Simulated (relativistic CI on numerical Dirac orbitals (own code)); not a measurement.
Calculated at this level of theory: Dirac-Coulomb-Breit CI, KLI orbitals optimised for each configuration, a model potential for QED, unscaled Slater integrals (own radial code, finite nucleus).

The strongest absorption lines from the ground level of an ion, among the configurations computed and to levels below about 1030 eV (vacuum wavelength in Å, gf): 26.186 (8), 26.230 (0.9), 26.415 (3.8), 27.634 (5.6), 29.338 (0.48), 32.230 (1.6), 32.268 (0.49), 32.956 (0.7).

Task: Which ion is it?
A. Cm⁴⁹⁺
B. Fm⁵¹⁺
C. Fm⁵⁵⁺
D. Fm⁵³⁺

Result: D. Fm⁵³⁺ has 47 electrons and the ground level 4s²4p⁶4d¹⁰4f ²F°5/2; the strongest line goes to 4s²4p⁶4d⁹4f² ²F5/2. The pattern of lines fixes the number of electrons, and along that sequence the line energies rise steadily with the charge (about as its square where n changes within one kind of shell, about linearly where n is kept but much faster in heavy ions where fine structure, which grows about as Z⁴, sets the gap, and irregularly where shells cross), which fixes Z. Configurations outside the model, such as inner-shell arrays, can give stronger lines. At this charge energies of transitions that change n are usually good to better than 1 %, and those within a shell (Δn = 0) to a few per cent.

LS names give the leading component of a level, which can be under half, so a name can repeat, a term be missing and a line seem to break the LS rules.

Run time: the run behind this took 2.6 s of wall time on one thread (processor not recorded).
